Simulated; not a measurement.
All-electron atom: No in [Rn] 5f14 7s1 6f1 (not the ground configuration).

All-electron calculation, scalar-relativistic Kohn-Sham, LDA (Slater exchange, Perdew-Wang correlation), spin-polarised, spherical densities, point nucleus; open shells are filled with parallel spins first (spin-orbit coupling, left out, can overturn this in heavy ions). Program: a radial shooting solver on a logarithmic mesh with Libxc functionals.

Energy parts (Ry):
total: -73149.3040
kinetic: 91010.7588
electron-nucleus: -189835.2553
Hartree: 26784.7045
exchange-correlation: -1109.5121

Orbitals (lengths in bohr, moments of r in powers of bohr; <r^-3> diverges for s and p1/2; r(90%) holds 90 % of the orbital's charge):
| orbital | occ. | eigenvalue (Ry) | r(90%) | <r^4> | <r^-3> |
|---|---|---|---|---|---|
| 1s up | 1 | -11052.06 | 0.0217 | 1.095e-07 | - |
| 1s down | 1 | -11052.06 | 0.0217 | 1.095e-07 | - |
| 2s up | 1 | -2153.497 | 0.0764 | 0.00001420 | - |
| 2s down | 1 | -2153.496 | 0.0764 | 0.00001420 | - |
| 2p up | 3 | -1709.126 | 0.0770 | 0.00001474 | 74790 |
| 2p down | 3 | -1709.125 | 0.0770 | 0.00001474 | 74790 |
| 3s up | 1 | -560.9065 | 0.185 | 0.0005009 | - |
| 3s down | 1 | -560.9065 | 0.185 | 0.0005009 | - |
| 3p up | 3 | -440.5791 | 0.199 | 0.0006596 | 18910 |
| 3p down | 3 | -440.5791 | 0.199 | 0.0006596 | 18910 |
| 3d up | 5 | -353.6959 | 0.188 | 0.0005181 | 1885 |
| 3d down | 5 | -353.6958 | 0.188 | 0.0005181 | 1885 |
| 4s up | 1 | -151.1102 | 0.386 | 0.009641 | - |
| 4s down | 1 | -151.1099 | 0.386 | 0.009641 | - |
| 4p up | 3 | -112.0560 | 0.427 | 0.01435 | 5248 |
| 4p down | 3 | -112.0557 | 0.427 | 0.01435 | 5248 |
| 4d up | 5 | -78.96838 | 0.451 | 0.01755 | 486.0 |
| 4d down | 5 | -78.96803 | 0.451 | 0.01755 | 486.0 |
| 4f up | 7 | -45.91116 | 0.451 | 0.01740 | 112.7 |
| 4f down | 7 | -45.91091 | 0.451 | 0.01740 | 112.7 |
| 5s up | 1 | -35.23442 | 0.767 | 0.1530 | - |
| 5s down | 1 | -35.23437 | 0.767 | 0.1530 | - |
| 5p up | 3 | -22.60498 | 0.882 | 0.2665 | 1387 |
| 5p down | 3 | -22.60491 | 0.882 | 0.2665 | 1387 |
| 5d up | 5 | -11.15526 | 1.04 | 0.5105 | 108.1 |
| 5d down | 5 | -11.15489 | 1.04 | 0.5104 | 108.1 |
| 6s up | 1 | -5.11994 | 1.72 | 3.817 | - |
| 6s down | 1 | -5.11715 | 1.71 | 3.799 | - |
| 6p up | 3 | -2.29462 | 2.29 | 11.91 | 195.5 |
| 6p down | 3 | -2.28442 | 2.27 | 11.62 | 197.1 |
| 5f up | 7 | -0.82651 | 1.71 | 4.753 | 13.14 |
| 5f down | 7 | -0.82297 | 1.70 | 4.512 | 13.20 |
| 7s up | 1 | -0.63367 | 4.88 | 244.6 | - |
| 7s down | 0 | -0.57811 | 4.95 | 258.0 | - |
| 6f up | 1 | -0.03378 | 23.3 | 126100 | 0.001616 |
| 6f down | 0 | -0.02420 | 25.1 | 170400 | 0.0009752 |

The highest occupied level is 6f up at -0.460 eV. The configuration is held as typed, so some empty levels lie below it. Summed over all electrons, <r^2> = 367.1 bohr^2, which gives a Langevin (diamagnetic) susceptibility term of -291 x 10^-6 cm^3/mol.

The run behind this took 0.47 s of wall time on one thread (processor not recorded).
